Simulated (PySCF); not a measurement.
dimethyl selenide (C₂H₆Se), SMILES C[Se]C. Heavy atoms are numbered as in [CH3:1][Se:2][CH3:3]. Hydrogens are named by the atom that carries them.

Coordinates come from a PBE-D3(BJ)/def2-SVP optimisation.

Level of theory: HF/def2-TZVPD (PySCF).

Mulliken values depend strongly on the basis, most of all with diffuse functions as here. Atomic charges (e), one atom of each kind:

| atom | IAO | Mulliken | meta-Löwdin |
|---|---|---|---|
| C1 (CH3) | (withheld) | -0.39 | -0.38 |
| Se2 | (withheld) | -0.05 | 0.12 |
| H on C1 | (withheld) | 0.14 | 0.10 |

Q: Fill in the missing entries. (The exact figures need the calculation; the answer reports its results.)

A: 
- C1 (CH3), IAO: -0.48
- Se2, IAO: 0.15
- H on C1, IAO: 0.13
